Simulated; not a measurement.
Relaxation path of I3Si (intended: SMILES I[Si](I)I) (every atom displaced at random, sigma 0.20 A). Method: PBE/def2-TZVP with def2 ECPs, unrestricted.

SMILES: I[Si](I)I
```xyz
4

I     -1.8374    -1.5355    -0.2233
Si    -0.1910    -0.1193     0.4663
I      1.7416    -0.8813    -0.1244
I      0.2868     2.5361    -0.1186
```
Charge 0, spin multiplicity 2.

Energy above the end point at the optimiser's evaluations (trial steps that it rejected included):

```csv
evaluation,kcal/mol
1,32.75
2,6.74
3,1.49
4,0.07
5,0.06
6,0.00
7,0.00
8,0.00
```

Distances along the way (Å):

```tsv
evaluation	Si2–I3	Si2–I4	I1–Si2
1	2.16	2.76	2.28
2	2.41	2.65	2.44
3	2.43	2.52	2.45
5	2.48	2.48	2.48
6	2.47	2.47	2.47
8	2.47	2.47	2.47
```

Outcome: the intended bonds are there; minimum (C3v). Spin–orbit coupling is left out, which matters for heavy atoms. <S²> = 0.75.
